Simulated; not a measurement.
Species: the curium ion Cm87+. Configuration: [He] 2s2 2p5 (the NIST ground configuration).

Method: scalar-relativistic Kohn-Sham, HCTH/407, spin-polarised, spherical densities, finite nucleus; open shells are filled with parallel spins first (spin-orbit coupling, left out, can overturn this in heavy ions); Fermi nuclear charge, rms radius 5.8153 fm; computed with a radial shooting solver on a logarithmic mesh with Libxc functionals.

Energy parts (eV):
| part | energy |
|---|---|
| total | -514877.42 |
| kinetic | 662775.53 |
| electron-nucleus | -1198526.01 |
| Hartree | 25651.16 |
| exchange-correlation | -4778.10 |

Orbitals (lengths in bohr, moments of r in powers of bohr; <r^-3> diverges for s and p1/2):
[
 {"orbital": "1s up", "occ.": "1", "eigenvalue (eV)": "-138559.2", "<r^-3>": "-", "<r^2>": "0.0002312"},
 {"orbital": "1s down", "occ.": "1", "eigenvalue (eV)": "-138535.5", "<r^-3>": "-", "<r^2>": "0.0002311"},
 {"orbital": "2s up", "occ.": "1", "eigenvalue (eV)": "-33669.07", "<r^-3>": "-", "<r^2>": "0.003322"},
 {"orbital": "2s down", "occ.": "1", "eigenvalue (eV)": "-33632.89", "<r^-3>": "-", "<r^2>": "0.003324"},
 {"orbital": "2p up", "occ.": "3", "eigenvalue (eV)": "-29283.65", "<r^-3>": "59670", "<r^2>": "0.002991"},
 {"orbital": "2p down", "occ.": "2", "eigenvalue (eV)": "-29241.09", "<r^-3>": "59600", "<r^2>": "0.002996"}
]

The highest occupied level is 2p down at -29241 eV. The electron density at the nucleus is 9.297e+06 e/bohr^3 (large components only). The spin density at the nucleus is -822 e/bohr^3 (1s -1559, 2s 737). The density falls to 0.001 e/bohr^3 at r = 0.24 bohr. Spin moment in Bohr magnetons: 1.

The run behind this took 0.12 s on one thread (processor not recorded).
